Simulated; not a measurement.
Consider the ligand exchange at the Si–C bond: `C[Si](O)(Cl)Br` + NH₃ → `N[Si](O)(Cl)Br` + CH₄.

Computed with an electronic-structure code on PBE0-D4/def2-TZVP structures; ΔE is electronic, products minus reactants. CCSD(T)/CBS adds triple-zeta CCSD(T) − MP2 to the extrapolated MP2 energy (def2 sets, frozen cores). This one scheme is used for every species. DFT in def2-TZVPP. For Br outer-core shells are correlated without core-valence functions, which leaves a few kJ/mol of doubt a bond. Scalar relativity is left out up to krypton. Each species was taken in one conformer, which may not be the lowest.

Q: Is it downhill or uphill in electronic energy at CCSD(T)/CBS, and by how much? (An estimate is asked.)

A: The calculation gave: Downhill: ΔE = -0.58 eV.

Q: What do these levels give: PBE0-D4, ωB97M-V, revPBE, r2SCANh, CAM-B3LYP, LC-ωPBE, HF/def2-SVP, CCSD/def2-SVP, CCSD(T)/def2-SVP, SCS-MP2/def2-TZVPP, MP2/def2-QZVPP, SCS-MP2/def2-QZVPP? (Estimate.)

A: Computed: PBE0-D4 -0.55, ωB97M-V -0.58, revPBE -0.51, r2SCANh -0.59, CAM-B3LYP -0.63, LC-ωPBE -0.58, HF/def2-SVP -0.67, CCSD/def2-SVP -0.60, CCSD(T)/def2-SVP -0.59, SCS-MP2/def2-TZVPP -0.60, MP2/def2-QZVPP -0.59, SCS-MP2/def2-QZVPP -0.60 eV.

Q: What do rigid-rotor, harmonic-oscillator terms from PBE0-D4/def2-TZVP frequencies (298.15 K, 1 bar) make of the CCSD(T)/CBS value? (An estimate is asked.)

A: Computed: ΔZPE = 0.00 eV, ΔH = -0.59 eV, ΔS = -13 J/(mol·K), ΔG = -0.55 eV.

Largest T1 diagnostic among the species: 0.009.

From BLYP to BHLYP (50 % exact exchange), in def2-TZVPP and without D4, ΔE moves by −0.06 eV. In def2-TZVPP, CCSD(T) changes the Hartree–Fock value by +0.10 eV (the triples alone add +0.01 eV) and MP2 changes it by +0.09 eV.

Wall times of runs on species here (4 to 9 atoms): LC-wPBE/def2-TZVPP single point, 0.75 s on 2 threads; PBE0-D4/def2-TZVP vibrational analysis (4 runs), 1.7 s to 5.1 min each on 2 to 4 threads, plus one NVIDIA H100 GPU for one of the runs. They ran on AMD EPYC 7R13 or Arm Neoverse N1 (where recorded). Some hosts and some GPUs were shared, so the times are rough. The program was a development build.
